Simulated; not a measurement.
Mulliken charges of `OC1=[CH][Ga]([F])[O]1` from B3LYP/def2-TZVPP (PBE0-D4/def2-TZVP geometry).

| atom | x (Å) | y (Å) | z (Å) | charge (e) |
| --- | --- | --- | --- | --- |
| O1 | -0.807 | 0.414 | -1.731 | -0.257 |
| C2 | -0.266 | 0.153 | -0.551 | 0.403 |
| C3 | 0.378 | -1.010 | -0.198 | -0.411 |
| Ga4 | 0.622 | -0.210 | 1.468 | 0.691 |
| F5 | 1.049 | 0.149 | 3.099 | -0.321 |
| O6 | -0.353 | 1.096 | 0.373 | -0.454 |
| H7 | -1.184 | 1.302 | -1.680 | 0.218 |
| H8 | 0.562 | -1.894 | -0.780 | 0.130 |

Question: By hand: the dipole of these point charges (1 e Å = 4.8032 D).

Answer: Σ q r = (0.013, -0.283, -0.313) e Å, of length 0.422 e Å = 2.03 D.

Question: How does the dipole of the full density compare? (An estimate is asked.)

Answer: the program gave: (-0.037, -0.057, -0.173) e Å, 0.89 D; the point charges give 2.28 times that, at 27° from its direction.

Point charges leave out the atoms' own dipoles, such as those of lone pairs, and Mulliken's split depends on the basis, so the two needn't agree.

B3LYP here is the variant with VWN-RPA as its local correlation; programs differ in this.

Wall-clock times of runs on this molecule (8 atoms): PBE0-D4/def2-TZVPP single point, 3.3 s; PBE0-D4/def2-TZVP relaxation, 36 s; PBE0-D4/def2-TZVP vibrational analysis, 2 min. They ran on 4 threads of Arm Neoverse V2. The hosts were shared with other jobs. The program was a development build.
